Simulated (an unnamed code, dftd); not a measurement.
System: SOF, charge 0, doublet. SOF (SMILES O=[S]F, doublet).
B3LYP-D3(BJ)/def2-TZVP minimum from the unnamed code:
```xyz
3

O     -1.2135    -0.4937     0.0699
S     -0.1129     0.4581    -0.0167
F      1.2793    -0.3756    -0.0325
```
Charge 0, spin multiplicity 2.

Wanted: enthalpy of formation at 298 K (by atomisation, with harmonic B3LYP-D3(BJ) thermal terms and the atoms' measured values of the G2/97 table; no spin-orbit terms), in kcal/mol. Open shells are spin-unrestricted; no spin-orbit coupling. Cores are frozen in correlated methods. Rows without X2C or -DK are non-relativistic. CBS(X,Y): correlation extrapolated as X^-3, Hartree-Fock from the larger set (Q,5: extrapolated as (X+1)exp(-9√X)). A bracket is a step between two methods taken in the basis named. Functionals run without relativity, which enters their misses. Double hybrids freeze cores in their MP2 part. 'core' is core correlation in cc-pwCVTZ (1s frozen past Ne), 'X2C' scalar relativity in cc-pVTZ-DK, both at CCSD(T). The UHF reference of FOS (O=[S]F, doublet) is spin-contaminated (<S^2> up to 0.04 over the pure value in the sets run).

```
level                                                                                        program  enthalpy of formation at 298 K (kcal/mol)  difference against the last row
------------------------------------------------------------------------------------  --------------  -----------------------------------------  -------------------------------
HF/cc-pV(5+d)Z                                                                               unnamed                                       48.7                            116.3
r2SCAN-D4/def2-TZVPD                                                                 unnamed + dftd4                                      -73.4                             -5.8
PBE0/def2-TZVPD                                                                              unnamed                                      -65.7                              1.9
B2PLYP-D3(BJ)/def2-TZVPD                                                             unnamed + dftd3                                      -64.8                              2.8
CCSDT(Q)/cc-pV(D+d)Z                                                                         unnamed                                      -20.5                             47.1
CCSDT(Q)/cc-pV(T+d)Z                                                                         unnamed                                      -51.6                             16.0
CCSD(T)/CBS(cc-pV(Q+d)Z,cc-pV(5+d)Z) + [CCSDT(Q) - CCSD(T)]/cc-pV(D+d)Z + core + X2C         unnamed                                      -68.3                             -0.7
CCSD(T)/CBS(cc-pV(Q+d)Z,cc-pV(5+d)Z) + [CCSDT(Q) - CCSD(T)]/cc-pV(T+d)Z + core + X2C         unnamed                                      -67.6                              0.0
```
